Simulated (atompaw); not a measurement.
## PBE PAW (atompaw) dataset for Os (Z = 76), non-relativistic all-electron reference.

Input for atompaw 4.2.0.5:

```
Os 76
GGA-PBE loggrid 2001 logderivrange -8 5 326
6 6 5 4 0 0
6 0 1
6 1 0
5 2 6
0 0 0
c
c
c
c
v
v
c
c
c
v
v
c
c
v
v
3
2.10 1.55 1.45 2.10
n
n
y
-0.5
n
y
-4.3
n
bloechl besselshape
bessel
PWSCFOUT
UPFDX 0.0125d0 UPFXMIN -7.d0 UPFZMESH 76.d0
END
```

Command:

```bash
atompaw < Os.input > Os.log
```

Output (summary file):

```
Completed calculations for Os (AE)

 Exchange-correlation type: GGA, Perdew-Burke-Ernzerhof

 Radial integration grid is logarithmic
 r0 =   9.0108695E-05 h =   6.8482608E-03   n =      2001 rmax =   8.0000000E+01

 Non-relativistic calculation

 AEatom converged in  32 iterations
   nz     =  76.00
   delta  =       4.757164022658E-17

 All Electron Orbital energies:
  n  l      occupancy      energy
  1  0      2.0000000E+00 -4.9546457E+03
  2  0      2.0000000E+00 -8.2006098E+02
  3  0      2.0000000E+00 -1.8966266E+02
  4  0      2.0000000E+00 -3.9358238E+01
  5  0      2.0000000E+00 -6.0163868E+00
  6  0      1.0000000E+00 -8.3021551E-01
  2  1      6.0000000E+00 -7.8705809E+02
  3  1      6.0000000E+00 -1.7426045E+02
  4  1      6.0000000E+00 -3.2837126E+01
  5  1      6.0000000E+00 -4.0548530E+00
  6  1      0.0000000E+00 -5.0780881E-01
  3  2      1.0000000E+01 -1.4554119E+02
  4  2      1.0000000E+01 -2.0910803E+01
  5  2      6.0000000E+00 -1.1236965E+00
  4  3      1.4000000E+01 -5.1683267E+00

 Total energy
   Total                    :   -32587.92732977807100

 ---
 Completed calculations for Os (SC)

 Exchange-correlation type: GGA, Perdew-Burke-Ernzerhof

 Radial integration grid is logarithmic
 r0 =   9.0108695E-05 h =   6.8482608E-03   n =      2001 rmax =   8.0000000E+01

 Non-relativistic calculation

 SCatom converged in   1 iterations
   nz     =  76.00
   delta  =       2.990205939853E-17

 Valence Electron Orbital energies:
  n  l      occupancy      energy
   5  0      2.0000000E+00 -6.0163868E+00
   6  0      1.0000000E+00 -8.3021551E-01
   5  1      6.0000000E+00 -4.0548530E+00
   6  1      0.0000000E+00 -5.0780881E-01
   5  2      6.0000000E+00 -1.1236965E+00
   4  3      1.4000000E+01 -5.1683267E+00

 Total energy
   Total                    :   -32587.92732978174172
   Valence                  :    -1450.79628105862594

 PAW parameters:
       lmax =            3
         rc =    2.1076182300182036
        irc =         1470
   rc_shape =    1.5592734853199928
    rc_vloc =    1.4560587420462585
    rc_core =    2.1076182300182036
   Vloc: truncated form - Vps(r)=A.sin(qr)/r for r<rc
   Projector type: Bloechl + Gram-Schmidt ortho.
   Bessel compensation charge shape zeroed at   1.5593E+00

 Number of basis functions     8
 No.   n  nodes  l      Energy         Cp coeff         Occ
  1    5    4    0   -0.6016387E+01 -0.2254916E+01  0.2000000E+01
  2    6    5    0   -0.8302155E+00 -0.6572611E+01  0.1000000E+01
  3    5    3    1   -0.4054853E+01  0.1075982E+01  0.6000000E+01
  4    6    4    1   -0.5078088E+00 -0.4843784E+00  0.0000000E+00
  5    5    2    2   -0.1123696E+01  0.2119508E+01  0.6000000E+01
  6  999    3    2   -0.5000000E+00  0.3243520E+02  0.0000000E+00
  7    4    0    3   -0.5168327E+01  0.3253594E+02  0.1400000E+02
  8  999    1    3   -0.4300000E+01  0.3994438E+02  0.0000000E+00

 Eigenvalues of overlap operator (in the basis of projectors):
    1        1.09444088E-02
    2        2.76196630E-01
    3        8.03263907E-01
    4        1.18907215E+00
    5        2.46944240E+00
    6        7.36678746E+00
    7        7.45764083E+00
    8        3.16390203E+02

 Orbital leakage outside PAW augmentation regions
   orb  is_core?  %out_of_sphere
   1 0    T           0.00
   2 0    T          -0.00
   3 0    T          -0.00
   4 0    T           0.00
   5 0    F           1.26
   6 0    F          84.68
   2 1    T           0.00
   3 1    T           0.00
   4 1    T           0.00
   5 1    F           3.34
   6 1    F          93.62
   3 2    T           0.00
   4 2    T           0.00
   5 2    F          23.95
   4 3    F           0.03

 Summary of PAW energies
   Total valence energy     :  -1450.79628725330213
   Smooth energy            :    187.30287543668715
   One center               :  -1638.09916268998927
   Smooth kinetic           :     71.99408280555171
   Vloc energy              :     51.52906422400237
   Smooth exch-corr         :    -23.83350183744240
   One-center xc            :   -616.67264647611682
```

The run took about 1.9 s on one core of a shared server CPU.
